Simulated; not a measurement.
Telling isomers of BGaH2O apart by their spectra

These gas-phase data were calculated for one isomer of BGaH2O at PBE0-D3(BJ)/def2-SVP (harmonic, unscaled wavenumbers; equilibrium rotational constants with average atomic masses):

- rotational constants: 133.6, 3.05, 2.982 GHz
- all wavenumbers above 1500 cm⁻¹: 2025, 2014, 2007
- dipole moment: 3.33 D (PBE0/def2-TZVPD)

Candidates:

(1) `B[O][Ga]`, a singlet
(2) `O=[B][GaH2]`, a singlet

**Question.** Assign the data to one candidate and say why.

**Answer.** Candidate (2). No mode falls between 2350 and 2900 cm⁻¹, where the B–H stretch of (1) would stand.

The same quantities for all candidates:

```tsv
	rotational constants (GHz)	wavenumbers above 1500 cm⁻¹	dipole (D)	E above the lowest, PBE0-D3(BJ)/def2-SVP (kcal/mol)
(1)	224.6, 3.632, 3.574	2577, 2498	2.21	0.0
(2)	133.6, 3.05, 2.982	2025, 2014, 2007	3.33	23.4
```

Harmonic stretches to hydrogen usually lie a few per cent above observed fundamentals. Each candidate is one conformer. Programs: an electronic-structure code.

Time and hardware: 6 timed runs behind this (inputs of 5 atoms) took 2.7 to 23 s of wall time each (median 5.3 s), on one thread of Intel Xeon 6975P-C (Granite Rapids). The hosts were shared, so the times are rough. The program was a development build.
